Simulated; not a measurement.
# Molecular dynamics of BClFH3OS

The input (input.yaml):

```yaml
crystal:
  periodic: [false, false, false]
  atoms:
    - { symbol: B, position_ang: [-0.052908, 0.350105, 0.114837] }
    - { symbol: Cl, position_ang: [-0.38953, -0.501399, 2.296926] }
    - { symbol: F, position_ang: [1.158236, -0.081038, -0.165456] }
    - { symbol: O, position_ang: [-1.151927, 0.05101, -0.580514] }
    - { symbol: H, position_ang: [-1.194282, -0.840691, -0.89663] }
    - { symbol: S, position_ang: [-0.136625, 2.15838, 0.891868] }
    - { symbol: H, position_ang: [1.166659, 2.296443, 1.15492] }
    - { symbol: H, position_ang: [-0.398723, 1.197292, 2.025749] }
basis:
  gaussian: { orbitals: def2-SVP }
hamiltonian:
  xc: hf
md:
  timestep: 0.5
  n_steps: 200
  ensemble: nve
  temperature: 100.0
  initial_velocities: maxwell_boltzmann
  seed: 7061
```

Launched with:

```bash
$ dft run input.yaml --threads 1 --pin off --max-ram 2048MiB --backend cpu --events-out ev --progress --plain --runs-dir out
```

It starts at the highest image of a converged band, a first-order saddle point between two minima.

Output, in part (one step line in 4, the closing report, with atoms numbered from 0):

```
md step     0: t =     0.00 fs  T =   100.0 K  F+E_penalty+E_count = -28774.19263433 eV  E_kin = 0.077556 eV  conserved = -28774.11507833 eV  (34 SCF iters)
md step     4: t =     2.00 fs  T =    77.9 K  F+E_penalty+E_count = -28774.17523525 eV  E_kin = 0.060440 eV  conserved = -28774.11479570 eV  (38 SCF iters)
md step     8: t =     4.00 fs  T =    69.5 K  F+E_penalty+E_count = -28774.16879047 eV  E_kin = 0.053900 eV  conserved = -28774.11489074 eV  (38 SCF iters)
md step    12: t =     6.00 fs  T =    61.9 K  F+E_penalty+E_count = -28774.16297461 eV  E_kin = 0.048017 eV  conserved = -28774.11495791 eV  (38 SCF iters)
md step    16: t =     8.00 fs  T =    35.7 K  F+E_penalty+E_count = -28774.14250174 eV  E_kin = 0.027721 eV  conserved = -28774.11478077 eV  (38 SCF iters)
md step    20: t =    10.00 fs  T =    35.7 K  F+E_penalty+E_count = -28774.14250655 eV  E_kin = 0.027686 eV  conserved = -28774.11482010 eV  (38 SCF iters)
md step    24: t =    12.00 fs  T =    46.6 K  F+E_penalty+E_count = -28774.15113119 eV  E_kin = 0.036103 eV  conserved = -28774.11502824 eV  (38 SCF iters)
md step    28: t =    14.00 fs  T =    29.9 K  F+E_penalty+E_count = -28774.13789833 eV  E_kin = 0.023169 eV  conserved = -28774.11472950 eV  (38 SCF iters)
md step    32: t =    16.00 fs  T =    43.9 K  F+E_penalty+E_count = -28774.14896498 eV  E_kin = 0.034012 eV  conserved = -28774.11495299 eV  (38 SCF iters)
md step    36: t =    18.00 fs  T =    46.9 K  F+E_penalty+E_count = -28774.15132106 eV  E_kin = 0.036387 eV  conserved = -28774.11493363 eV  (38 SCF iters)
md step    40: t =    20.00 fs  T =    34.8 K  F+E_penalty+E_count = -28774.14175881 eV  E_kin = 0.026986 eV  conserved = -28774.11477324 eV  (39 SCF iters)
md step    44: t =    22.00 fs  T =    50.2 K  F+E_penalty+E_count = -28774.15381310 eV  E_kin = 0.038944 eV  conserved = -28774.11486898 eV  (38 SCF iters)
md step    48: t =    24.00 fs  T =    66.6 K  F+E_penalty+E_count = -28774.16662076 eV  E_kin = 0.051637 eV  conserved = -28774.11498414 eV  (38 SCF iters)
md step    52: t =    26.00 fs  T =    68.3 K  F+E_penalty+E_count = -28774.16765653 eV  E_kin = 0.052962 eV  conserved = -28774.11469491 eV  (38 SCF iters)
md step    56: t =    28.00 fs  T =   112.1 K  F+E_penalty+E_count = -28774.20194920 eV  E_kin = 0.086970 eV  conserved = -28774.11497912 eV  (38 SCF iters)
md step    60: t =    30.00 fs  T =   146.7 K  F+E_penalty+E_count = -28774.22865767 eV  E_kin = 0.113797 eV  conserved = -28774.11486084 eV  (38 SCF iters)
md step    64: t =    32.00 fs  T =   193.0 K  F+E_penalty+E_count = -28774.26445227 eV  E_kin = 0.149709 eV  conserved = -28774.11474362 eV  (38 SCF iters)
md step    68: t =    34.00 fs  T =   283.5 K  F+E_penalty+E_count = -28774.33483183 eV  E_kin = 0.219891 eV  conserved = -28774.11494069 eV  (38 SCF iters)
md step    72: t =    36.00 fs  T =   369.8 K  F+E_penalty+E_count = -28774.40176934 eV  E_kin = 0.286815 eV  conserved = -28774.11495408 eV  (38 SCF iters)
md step    76: t =    38.00 fs  T =   461.5 K  F+E_penalty+E_count = -28774.47262841 eV  E_kin = 0.357916 eV  conserved = -28774.11471264 eV  (38 SCF iters)
md step    80: t =    40.00 fs  T =   606.9 K  F+E_penalty+E_count = -28774.58577046 eV  E_kin = 0.470677 eV  conserved = -28774.11509302 eV  (38 SCF iters)
md step    84: t =    42.00 fs  T =   728.1 K  F+E_penalty+E_count = -28774.67956569 eV  E_kin = 0.564647 eV  conserved = -28774.11491894 eV  (38 SCF iters)
md step    88: t =    44.00 fs  T =   853.1 K  F+E_penalty+E_count = -28774.77647728 eV  E_kin = 0.661612 eV  conserved = -28774.11486510 eV  (38 SCF iters)
md step    92: t =    46.00 fs  T =   997.8 K  F+E_penalty+E_count = -28774.88903772 eV  E_kin = 0.773891 eV  conserved = -28774.11514656 eV  (38 SCF iters)
md step    96: t =    48.00 fs  T =  1097.4 K  F+E_penalty+E_count = -28774.96619933 eV  E_kin = 0.851082 eV  conserved = -28774.11511695 eV  (38 SCF iters)
md step   100: t =    50.00 fs  T =  1163.4 K  F+E_penalty+E_count = -28775.01734146 eV  E_kin = 0.902263 eV  conserved = -28774.11507828 eV  (38 SCF iters)
md step   104: t =    52.00 fs  T =  1198.2 K  F+E_penalty+E_count = -28775.04469493 eV  E_kin = 0.929278 eV  conserved = -28774.11541655 eV  (38 SCF iters)
md step   108: t =    54.00 fs  T =  1141.7 K  F+E_penalty+E_count = -28775.00045192 eV  E_kin = 0.885445 eV  conserved = -28774.11500734 eV  (38 SCF iters)
md step   112: t =    56.00 fs  T =  1095.8 K  F+E_penalty+E_count = -28774.96475594 eV  E_kin = 0.849880 eV  conserved = -28774.11487585 eV  (38 SCF iters)
md step   116: t =    58.00 fs  T =  1109.8 K  F+E_penalty+E_count = -28774.97573260 eV  E_kin = 0.860707 eV  conserved = -28774.11502561 eV  (38 SCF iters)
md step   120: t =    60.00 fs  T =  1150.0 K  F+E_penalty+E_count = -28775.00690884 eV  E_kin = 0.891898 eV  conserved = -28774.11501073 eV  (38 SCF iters)
md step   124: t =    62.00 fs  T =  1208.8 K  F+E_penalty+E_count = -28775.05287962 eV  E_kin = 0.937530 eV  conserved = -28774.11535009 eV  (38 SCF iters)
md step   128: t =    64.00 fs  T =  1198.9 K  F+E_penalty+E_count = -28775.04530734 eV  E_kin = 0.929841 eV  conserved = -28774.11546586 eV  (38 SCF iters)
md step   132: t =    66.00 fs  T =  1116.0 K  F+E_penalty+E_count = -28774.98018178 eV  E_kin = 0.865494 eV  conserved = -28774.11468816 eV  (38 SCF iters)
md step   136: t =    68.00 fs  T =  1154.7 K  F+E_penalty+E_count = -28775.01025315 eV  E_kin = 0.895569 eV  conserved = -28774.11468379 eV  (38 SCF iters)
md step   140: t =    70.00 fs  T =  1332.8 K  F+E_penalty+E_count = -28775.14873212 eV  E_kin = 1.033642 eV  conserved = -28774.11509027 eV  (38 SCF iters)
md step   144: t =    72.00 fs  T =  1539.9 K  F+E_penalty+E_count = -28775.30947901 eV  E_kin = 1.194300 eV  conserved = -28774.11517882 eV  (38 SCF iters)
md step   148: t =    74.00 fs  T =  1716.9 K  F+E_penalty+E_count = -28775.44710357 eV  E_kin = 1.331580 eV  conserved = -28774.11552366 eV  (38 SCF iters)
md step   152: t =    76.00 fs  T =  1768.7 K  F+E_penalty+E_count = -28775.48717882 eV  E_kin = 1.371717 eV  conserved = -28774.11546161 eV  (39 SCF iters)
md step   156: t =    78.00 fs  T =  1723.9 K  F+E_penalty+E_count = -28775.45199278 eV  E_kin = 1.337022 eV  conserved = -28774.11497032 eV  (39 SCF iters)
md step   160: t =    80.00 fs  T =  1709.8 K  F+E_penalty+E_count = -28775.44112203 eV  E_kin = 1.326048 eV  conserved = -28774.11507422 eV  (38 SCF iters)
md step   164: t =    82.00 fs  T =  1709.9 K  F+E_penalty+E_count = -28775.44117889 eV  E_kin = 1.326124 eV  conserved = -28774.11505446 eV  (37 SCF iters)
md step   168: t =    84.00 fs  T =  1729.9 K  F+E_penalty+E_count = -28775.45653507 eV  E_kin = 1.341674 eV  conserved = -28774.11486125 eV  (38 SCF iters)
md step   172: t =    86.00 fs  T =  1817.5 K  F+E_penalty+E_count = -28775.52480188 eV  E_kin = 1.409545 eV  conserved = -28774.11525679 eV  (37 SCF iters)
md step   176: t =    88.00 fs  T =  1883.5 K  F+E_penalty+E_count = -28775.57598301 eV  E_kin = 1.460754 eV  conserved = -28774.11522878 eV  (38 SCF iters)
md step   180: t =    90.00 fs  T =  1913.1 K  F+E_penalty+E_count = -28775.59884689 eV  E_kin = 1.483748 eV  conserved = -28774.11509869 eV  (37 SCF iters)
md step   184: t =    92.00 fs  T =  1926.8 K  F+E_penalty+E_count = -28775.60978052 eV  E_kin = 1.494357 eV  conserved = -28774.11542307 eV  (38 SCF iters)
md step   188: t =    94.00 fs  T =  1862.2 K  F+E_penalty+E_count = -28775.55937872 eV  E_kin = 1.444215 eV  conserved = -28774.11516343 eV  (39 SCF iters)
md step   192: t =    96.00 fs  T =  1789.5 K  F+E_penalty+E_count = -28775.50262924 eV  E_kin = 1.387871 eV  conserved = -28774.11475869 eV  (39 SCF iters)
md step   196: t =    98.00 fs  T =  1816.1 K  F+E_penalty+E_count = -28775.52337143 eV  E_kin = 1.408504 eV  conserved = -28774.11486745 eV  (39 SCF iters)
md step   200: t =   100.00 fs  T =  1925.8 K  F+E_penalty+E_count = -28775.60849021 eV  E_kin = 1.493581 eV  conserved = -28774.11490878 eV  (39 SCF iters)
Total energy: -28775.60849021 eV, -1057.4841072074 hartree
Atom 0 at    -0.122659    -0.238639     0.354217 Å, force    -1.414455    -2.502707     3.419428 eV/Å
Atom 1 at    -0.387600    -0.889982     2.083254 Å, force     0.257656     0.845446    -0.224209 eV/Å
Atom 2 at     1.080670    -0.133888     0.034030 Å, force     2.476795     0.739279    -1.390185 eV/Å
Atom 3 at    -1.179409    -0.390437    -0.387298 Å, force    -1.308043     1.503956    -1.484963 eV/Å
Atom 4 at    -1.954223    -0.086861     0.076821 Å, force     0.030515    -0.612139    -0.364157 eV/Å
Atom 5 at    -0.001440     2.941409     0.793683 Å, force     0.646810    -0.186099     0.627722 eV/Å
Atom 6 at     0.836175     2.705299     1.840909 Å, force    -0.307313     0.098932    -0.678824 eV/Å
Atom 7 at    -1.029635     3.112455     1.609977 Å, force    -0.381965     0.113332     0.095188 eV/Å
Dipole moment:    -0.344135     0.462734     0.142030 e Å
```

The run went to its last step. The conserved energy stayed within 0.068 meV per atom of its start (net change 0.021 meV per atom), so the integration is sound. The kinetic energy rose, since the run started high on the potential surface and went downhill. It ends in pieces (BClFHO + H2S), so much of that is their flight and rotation, not heat. A run of 0.1 ps of so small a system gives no equilibrium averages. The orbitals stay closed-shell, which can raise the energy where a bond breaks towards radicals; this wasn't checked here.

Between its relaxed ends the band would form B1–S6, Cl2–H8 and break B1–Cl2, S6–H8. These pairs go: B1–S6 1.97 → 3.21 Å, Cl2–H8 1.72 → 4.08 Å, B1–Cl2 2.37 → 1.87 Å, S6–H8 1.51 → 1.32 Å. In the last frame they stand as before the step (other bonds may differ from the relaxed reactants and products). It ends as BClFHO + H2S. Pairs count as bonded within 1.25 times the sum of covalent radii (0.12 Å more for H–H).

Last frame:

```xyz
8
Properties=species:S:1:pos:R:3
B -0.123 -0.239 0.354
Cl -0.388 -0.890 2.083
F 1.081 -0.134 0.034
O -1.179 -0.390 -0.387
H -1.954 -0.087 0.077
S -0.001 2.941 0.794
H 0.836 2.705 1.841
H -1.030 3.112 1.610
```

Run time: 3.7 min on 1 thread of Intel(R) Xeon(R) 6975P-C (Granite Rapids) (shared host), peak memory 0.19 GiB.
